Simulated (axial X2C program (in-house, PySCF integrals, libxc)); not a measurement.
## FrB⁺: from the spin-free to the two-component result

All values were computed with an in-house relativistic program for diatomic molecules. Spin-free means the one-electron spin-free X2C Hamiltonian; two-component (2c) means X2C with spin–orbit coupling and atomic mean-field two-electron Coulomb and Gaunt terms, so the difference of the two also holds small scalar two-electron terms. Basis: Fr dyall-cv3z [16s18p12d6f1g], B dyall-v3z [7s6p2d1f] (cores contracted in-house); Gaussian nuclei, density fitting, unrestricted open shells. Masses: Fr 223.020 u, B 11.009 u.

Spin-free state: M_S = 1/2, Λ = 0 (beyond evenly filled blocks: σα); fragments Fr+ + B.

| level | Re (Å) | ωe (cm⁻¹) | De (eV) | μ (D) |
| --- | --- | --- | --- | --- |
| PBE0 | 3.798 | 109.9 | 0.258 | 0.74 |
| HF | 4.003 | 95.6 | 0.194 | 0.38 |
| CCSD | 3.873 | 105.0 | 0.253 | n/a |
| CCSD(T) | 3.857 | 106.4 | 0.251 | n/a |
| BLYP | 3.922 | 96.4 | 0.231 | 0.84 |

Correlated methods: 11 electrons correlated (number of frozen shells: Fr 5 s, 4 p, 3 d, 1 f; B 1 s), 275 virtual spin orbitals or spinors in MP2, 89 natural virtuals in coupled cluster.

Dipoles are positive if B is the positive end and refer to the centre of mass.

Two-component determinant lowest at the distance of the search:

Ω = 1/2 (⟨Sz⟩ = 0.49, ⟨Lz⟩ = 0.01 at HF); fragments Fr+ + B.

```csv
level,Re (Å),ωe (cm⁻¹),De (eV),μ (D)
PBE0,3.786,110.9,0.262,0.77
HF,3.994,95.6,0.195,0.40
CCSD,3.869,106.9,0.255,n/a
CCSD(T),3.854,108.4,0.254,n/a
BLYP,3.912,97.0,0.234,0.86
```

From the two tables, how do the constants change at the CCSD(T) level (2c against spin-free)?

At the CCSD(T) level Re falls by 0.003 Å and ωe increases by 2.0 cm⁻¹; De is not compared, since the atomic limits differ or miss part of their spin–orbit lowering.

Occupations by symmetry block were frozen at the best pattern of an incomplete PBE0 search. De is counted from the lowest determinant-based energies of the atoms at the same level, without counterpoise correction. Density functionals use the spin component along the axis (collinear). CCSD and (T) use frozen natural virtuals with an MP2 correction for the truncation; (T) itself is uncorrected, so its De runs slightly low. In 2c an atomic determinant is not the ground J level, so De misses part of the atomic spin–orbit lowering. This holds for PBE0, CCSD, CCSD(T), BLYP. Other states lie close and PBE0, whose exact exchange favours high spin, may order them wrongly; the determinant shown need not be the ground state. The nearest other spin-free determinant of the search, M_S = 1/2, Λ = 1, lies 0.33 eV up at the distance of the search. The functionals have no current-density term, which raises determinants with orbital currents, atoms included.

Time and hardware: 8 timed runs behind this (inputs of 2 atoms) needed 5.4 s to 1.9 min of wall time each (median 16 s), on one thread (processor not recorded).
